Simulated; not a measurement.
# A basis-limit estimate, worked out

The pair of F⁻ (SMILES [F-], atom 1) and CHF₃ (SMILES FC(F)F, atoms 2–6), both closed shells, in one local arrangement (a lower one may exist), relaxed at PBE0-D4/def2-TZVPD:

```csv
atom,x (Å),y (Å),z (Å)
F1,0.0560,0.2764,-2.2503
F2,-0.0317,1.1287,1.0472
C3,-0.0089,-0.0441,0.3589
F4,1.0628,-0.7244,0.8470
F5,-1.0980,-0.7341,0.7920
H6,0.0198,0.0976,-0.7948
```

Both fragments are computed in the basis of the whole pair.

Computed with an electronic-structure code (basis: def2-TZVPPD and def2-QZVPPD); correlated methods freeze the cores.

Energies in eV:

| quantity | pair | first fragment | second fragment |
| --- | --- | --- | --- |
| Hartree–Fock, triple zeta (X = 3) | -11875.55602 | -2706.33244 | -9167.89647 |
| Hartree–Fock, quadruple zeta (X = 4) | -11876.01446 | -2706.42196 | -9168.26162 |
| MP2 correlation, X = 3 | -32.80274 | -7.85517 | -24.98390 |
| MP2 correlation, X = 4 | -35.62766 | -8.50910 | -27.12102 |
| CCSD(T) correlation, X = 3 | -33.89775 | -7.96184 | -25.95110 |

(1) Work out the interaction energy at the basis limit: extrapolate Hartree–Fock as E(X) = E∞ + A exp(−7.88 √X) and the MP2 correlation as E(X) = E∞ + B X^−2.97 (the exponents that Neese and Valeev fitted for def2-TZVPP and QZVPP, reused here for the diffuse sets), then add CCSD(T) − MP2 in triple zeta.

No T1 diagnostic of these runs exceeds 0.023.

## Answers

(1) Each step is linear, so take the differences first (pair − first fragment − second fragment): Hartree–Fock -1.32711 (X = 3) and -1.33088 (X = 4); MP2 correlation 0.03633 and 0.00246; CCSD(T) correlation 0.01519.
Two points give E∞ = E(4) + w [E(4) − E(3)], with w = 1/(exp(7.88 (2 − √3)) − 1) = 0.1377 for Hartree–Fock and w = 1/((4/3)^2.97 − 1) = 0.7407 for the correlation.
Hartree–Fock: -1.33088 + 0.1377 × (-0.00377) = -1.3314 eV.
MP2 correlation: 0.00246 + 0.7407 × (-0.03387) = -0.0226 eV.
CCSD(T) − MP2: 0.01519 − 0.03633 = -0.0211 eV.
Sum: -1.3314 + (-0.0226) + (-0.0211) = -1.3751 eV, or -31.71 kcal/mol. Plain CCSD(T) in triple zeta gives -1.3119 eV, so the larger basis shifts the result by -0.0632 eV.

For scale, one of the runs: CCSD(T)/def2-TZVPPD, 214 basis functions, launched by `dft run in.yaml --threads 4 --pin off --events-out ev --progress --plain --max-ram 9574MiB`. Time: 46 s of wall clock on 4 CPU threads of an Arm Neoverse V1; the host was shared. Peak host memory: 2.4 GiB.
